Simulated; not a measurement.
Several settings on one geometry of AlCl2(OMe) (CH3AlCl2O) (that of the charge 0 singlet, r2SCAN-D4/def2-SVP). The program on 4 threads of Arm Neoverse V2 on a shared host; times are rough.

```xyz
8

Al    0.510    1.302    0.638
Cl    2.571    0.950    0.638
Cl   -0.247    3.089    1.394
O    -0.564    0.164    0.035
C    -0.559   -1.108   -0.552
H    -1.039   -1.069   -1.545
H    -1.135   -1.815    0.071
H     0.462   -1.513   -0.678
```

Totals from different functionals, basis sets or treatments of relativity can't be compared as stabilities.

HSE06 is defined as in plane-wave codes, on full-range PBE exchange.

Task: Give the basis size and estimate the energy, ⟨S²⟩ and time of these runs.

| run | method | charge | state | further keys |
| --- | --- | --- | --- | --- |
| 1 | RKS RPBE-D3(BJ)-ATM/def2-SVP | 0 | singlet | accuracy: high; scf: {lower_state_search: off} |
| 2 | RKS HSE06-D3(BJ)/def2-TZVP | 0 | singlet | nuclear_model: gaussian; scf: {omitted_lower_state_checks: [starts]} |
| 3 | UKS r2SCAN50-D3(BJ)-ATM/def2-SVPD | 0 | singlet | scf: {omitted_lower_state_checks: [starts]}; forces asked |

Result: 
| run | functions | energy (Eh) | ⟨S²⟩ | wall time |
| --- | --- | --- | --- | --- |
| 1 | 97 | -1277.6091 | – | 1.5 s |
| 2 | 191 | -1277.6672 | – | 2.3 s |
| 3 | 145 | -1277.5351 | 0.00 | 8.5 s |
